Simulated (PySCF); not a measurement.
All of these have the formula C4H7O2P. Method: TDDFT CAM-B3LYP/def2-SVPD, vertical, gas phase, core orbitals frozen in the response in PySCF. Geometries: GFN2-xTB; one conformer of each isolated species. Triplets are in the Tamm–Dancoff approximation.

A. `C#C[P@](=O)(O)CC`
B. `COC1=C(C)[P@@H]1=O`
C. `CO/C=P/C(C)=O`
D. `C=CPC(=O)OC`

Lowest singlet levels (six at most, fewer where fewer were computed) with oscillator strengths:

1. 5.96 eV (f 0.006); 6.28 eV (f 0.079); 6.61 eV (f 0.007); 6.73 eV (f 0.003); 6.80 eV (f 0.012); 6.98 eV (f 0.020); T1 4.63 eV
2. 5.33 eV (f 0.019); 6.02 eV (f 0.222); 6.54 eV (f 0.027); 6.69 eV (f 0.031); 6.90 eV (f 0.041); 7.12 eV (f 0.023); T1 4.12 eV
3. 3.37 eV (f 0.001); 4.32 eV (f 0.240); 5.06 eV (f 0.005); 5.58 eV (f 0.000); 5.92 eV (f 0.008); 6.06 eV (f 0.093); T1 2.31 eV
4. 6.15 eV (f 0.000); 6.43 eV (f 0.002); 6.45 eV (f 0.000); 7.04 eV (f 0.010); 7.15 eV (f 0.002); 7.63 eV (f 0.049); T1 5.08 eV

Problem. Match each spectrum to its molecule.

Solution. 1 = B, 2 = D, 3 = C, 4 = A.
- A: S1 at 6.15 eV, HOMO-1→LUMO (24%), HOMO-3→LUMO (14%), HOMO→LUMO (12%); Löwdin shares by element: HOMO oxygen 58% or more, carbon 16% or more, phosphorus 12%; LUMO carbon 53% or more, phosphorus 12%, oxygen 12% or more (atoms not listed hold the other 24%); HOMO -9.69 and LUMO 0.64 eV.
- B: S1 at 5.96 eV, HOMO-1→LUMO (59%), HOMO-1→LUMO+1 (24%), HOMO→LUMO (8%); Löwdin shares by element: HOMO carbon 45% or more, oxygen 31% (atoms not listed hold the other 24%); LUMO carbon 48% or more, phosphorus 18% (atoms not listed hold the other 34%); HOMO -8.73 and LUMO 0.93 eV.
- C: S1 at 3.37 eV, HOMO-1→LUMO (91%); Löwdin shares by element: HOMO phosphorus 39%, carbon 30% or more, oxygen 19% or more; LUMO carbon 46% or more, phosphorus 20%, oxygen 11% or more (atoms not listed hold the other 22%); HOMO -7.85 and LUMO -0.78 eV; point group Cs, 1 of its 6 listed states under f = 0.0005.
- D: S1 at 5.33 eV, HOMO→LUMO+1 (57%), HOMO→LUMO (15%), HOMO-1→LUMO+1 (10%); Löwdin shares by element: HOMO phosphorus 37%, carbon 31% or more, oxygen 15% or more (atoms not listed hold the other 17%); LUMO carbon 63% or more, phosphorus 12% (atoms not listed hold the other 26%); HOMO -8.25 and LUMO 0.67 eV.

Timing: 4 timed runs behind this (TDDFT CAM-B3LYP/def2-SVPD; inputs of 14 atoms) took 27 s to 1.8 min of wall time each, on one thread (processor not recorded).
